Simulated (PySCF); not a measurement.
# Identify the compound

The spectra below were simulated for a compound C₈H₈O.

1H NMR (400 MHz, computed): δ 7.51 (d, 1H), 7.37 (m, 1H), 7.04 (m, 1H), 6.96 (d, 1H), 4.77 (m, 2H), 3.37 (m, 2H).

13C{1H} NMR (computed): δ 168.3 (C), 133.4 (CH), 131.0 (C), 130.2 (CH), 124.5 (CH), 114.1 (CH), 72.5 (CH2), 33.5 (CH2).

[PySCF 2.14: GFN2-xTB structure; shielding tensors at PBE0/pcSseg-1 (GIAO); non-relativistic; one averaged value for each set of equivalent atoms; one conformer; isolated molecule]

Referencing at the same level of theory: TMS for 1H (σ = 31.72 ppm), 13C (σ = 186.93 ppm).

Q: Which of these isomers gave the spectra?
A. C=C1C=CC=C1C(C)=O
B. Cc1cccc(=O)cc1
C. c1ccc2c(c1)CCO2

A: C. 

1. Rings plus π bonds: 5 (2 rings in the answer).
2. 8 carbon signals for 8 carbons: no two carbons are equivalent.
3. Carbon types of the structure: 2 × C, 4 × CH, 2 × CH2, which accounts for all hydrogens.
4. δC 168.3: aromatic carbon bearing oxygen; the electronegative substituent deshields the carbon that carries it.
5. δC 133.4, 130.2, 124.5, 114.1: aromatic CH.
6. δC 131.0: substituted aromatic carbon.
7. δC 72.5: sp3 CH2 bonded to O; pulled downfield by the heteroatom.
8. δC 33.5: sp3 CH2 on an aromatic ring; saturated and bonded to C and H only.

The others: Cc1cccc(=O)cc1 has carbons computed at 188.1, 152.8, 152.5, 151.8, 142.3, 140.3, 139.0, 30.3, with a different DEPT pattern; C=C1C=CC=C1C(C)=O has carbons computed at 197.6, 155.3, 149.7, 148.8, 139.5, 136.6, 134.7, 29.8, with a different DEPT pattern.

Shifts are as computed. Against solution values, carbons near 30 ppm lie about +3 ppm off and those near 130 ppm about +5 ppm. Of 1211 compounds with measured shifts, 218 miss one by over three times the rms of a fit or turn the order of signals round; such compounds aren't used in these exercises. Multiplicities follow the n + 1 count of equivalent neighbours, as no J values were calculated; m marks all less simple cases, F and P coupling included.

Timing: 3 timed runs behind this (PBE0/pcSseg-1 NMR shielding; inputs of 17 atoms) needed 20 to 74 s of wall time each, on one thread of Intel Xeon 6975P-C (where recorded). Some hosts were shared, so the times are rough.
